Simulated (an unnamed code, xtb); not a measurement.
# Isomers of C2H4AlN in order of energy

6 gas-phase structures of C2H4AlN, found in a search over its isomers (lower ones may exist). Each was relaxed with GFN2-xTB; where two conformers were screened, the lower at r2SCAN-D4/def2-SVP is listed:

A. a singlet given by its coordinates
B. `C#C[NH][AlH2]`, a singlet
C. a singlet given by its coordinates
D. `C#[C][AlH][NH2]`, a singlet
E. `C=C=[N][AlH2]`, a singlet
F. `N=C=[CH][AlH2]`, a singlet

A (Å):

```xyz
8

C    -3.0080    2.8677    1.3755
C     0.2849   -0.0726    1.4053
Al   -0.9288    1.0184    0.2827
N    -2.1786    2.1389    0.9673
H    -0.9577    1.0454   -1.2523
H    -0.2706   -0.7498    2.0659
H     0.8956    0.5570    2.0646
H     0.9764   -0.6899    0.8228
```

Close contacts (Å): C1–N4 1.18, C2–Al3 1.98, Al3–N4 1.81, C2–H6 1.10, C2–H7 1.10, C2–H8 1.09, Al3–H5 1.54.

C (Å):

```yaml
atoms:
  - { symbol: C, position_ang: [-1.6963, 1.3849, 0.9610] }
  - { symbol: C, position_ang: [-1.0327, 0.4321, 1.6712] }
  - { symbol: Al, position_ang: [-0.1072, 1.2913, -0.1569] }
  - { symbol: N, position_ang: [0.2219, 0.0687, 1.1603] }
  - { symbol: H, position_ang: [-2.6681, 1.7539, 1.2423] }
  - { symbol: H, position_ang: [-1.3732, -0.0622, 2.5724] }
  - { symbol: H, position_ang: [0.7292, -0.6348, 1.6739] }
  - { symbol: H, position_ang: [0.6613, 1.7863, -1.3907] }
```

Close contacts (Å): C1–C2 1.36, C1–Al3 1.95, C2–Al3 2.22, C2–N4 1.40, Al3–N4 1.83, C1–H5 1.08, C2–H6 1.08, Al3–H8 1.54, N4–H7 1.01.

Make a reasoned guess at their ranking by r2SCAN-D4/def2-SVP single-point energy.

Calculated order at r2SCAN-D4/def2-SVP: A (0.0), D (14.2), C (16.4), E (17.8), F (30.2), B (35.3) kcal/mol.

Energies above the lowest of each column, in kcal/mol; the last columns are at B3LYP/6-31G* geometries and were run for some of them only (a dash: not run or not comparable):

```
structure  GFN2-xTB  HF/STO-3G  r2SCAN-D4/def2-SVP  B3LYP/6-31G*  CCSD(T)/def2-TZVP
        A      27.1        0.0                 0.0           0.0                0.0
        D      26.5       44.5                14.2          16.6                  –
        C      17.2       59.0                16.4          25.3                  –
        E       0.0       59.3                17.8          13.7               21.2
        F      28.7       81.7                30.2             –                  –
        B      19.6       60.7                35.3             –                  –
```

CCSD(T)/def2-TZVP puts A lowest of those it was run on; GFN2-xTB picks E. Some further structures that were screened fall inside this span and aren't listed. Flexible structures stand in one conformer each, not always the lowest. Frequencies (B3LYP/6-31G*) were run for A, E alone.

Over these structures GFN2-xTB departs from r2SCAN-D4/def2-SVP by 12.6 kcal/mol on average once a common shift is removed. The r2SCAN-D4/def2-SVP energy: about 1.1 s on a shared host (unnamed code, xtb 6.7.1 (Pople sets with spherical d functions)).

Hardware used for the timed runs behind this: 2 threads of Arm Neoverse V2. The machines were shared, and the unnamed code was a development build.
